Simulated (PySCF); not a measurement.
All values are calculated (PySCF): NMR shieldings at PBE0/pcSseg-1/GIAO, structure optimised with GFN2-xTB. Relativity neglected, isolated molecule, rapidly exchanging positions averaged, a single conformation.

Scale: ¹H (31.72 ppm) and ¹³C (186.93 ppm) vs TMS (reference shieldings calculated alike). Shifts are as computed. Against solution values, carbons near 30 ppm lie about +3 ppm off and those near 130 ppm about +5 ppm; carbons on Cl a further +6 ppm. Of 1211 compounds with measured shifts, 218 miss one by over three times the rms of a fit or turn the order of signals round; such compounds aren't used in these exercises. Carbons bonded to Cl come out too deshielded. OH and NH positions are gas-phase values without hydrogen bonding to other molecules.

Q: Order these molecules by the shift of their most deshielded carbon, lowest δ first.
A. CC(C)(C)[SiH2]O
B. C[Si](C)(N)F
C. C/C(Cl)=C\F
D. CC(C)CO[SiH3]
E. CC1=CC(=O)CC(C)(C)C1

A: B (2.0 ppm, methyl carbon bonded to Si), A (27.2 ppm, methyl carbon), D (75.5 ppm, sp3 CH2 bonded to O), C (156.3 ppm, alkene CH), E (201.5 ppm, ketone carbonyl carbon).

Q: Order these molecules by the shift of their most deshielded carbon-bound hydrogen, lowest δ first.
A. CC(C)CO[SiH3]
B. CC1=CC(=O)CC(C)(C)C1
C. CC(C)(C)[SiH2]O
D. C/C(Cl)=C\F
E. C[Si](C)(N)F

A: E (0.13 ppm, hydrogen on a methyl carbon bonded to Si), C (0.96 ppm, hydrogen on a methyl carbon), A (3.45 ppm, hydrogen on an sp3 CH2 bonded to O), B (6.13 ppm, hydrogen on an α carbon of a C=C–C=O unit), D (7.14 ppm, hydrogen on an alkene CH).

Q: How many ¹³C and ¹H signals does each give (equivalence by symmetry and fast rotation, but not about amide C–N or C=N bonds)? `CC(C)CO[SiH3]`, `C/C(Cl)=C\F`, `C[Si](C)(N)F`, `CC(C)(C)[SiH2]O`, `CC1=CC(=O)CC(C)(C)C1`

A: CC(C)CO[SiH3]: 3 C, 4 H; C/C(Cl)=C\F: 3 C, 2 H; C[Si](C)(N)F: 1 C, 2 H; CC(C)(C)[SiH2]O: 2 C, 3 H; CC1=CC(=O)CC(C)(C)C1: 8 C, 5 H.

Cost: 5 timed runs behind this (PBE0/pcSseg-1 NMR shielding; inputs of 9 to 24 atoms) took 18 to 57 s of wall time each (median 53 s), on one thread of various AMD EPYC and Intel Xeon processors (where recorded). Some hosts were shared with other jobs, which can slow a run.
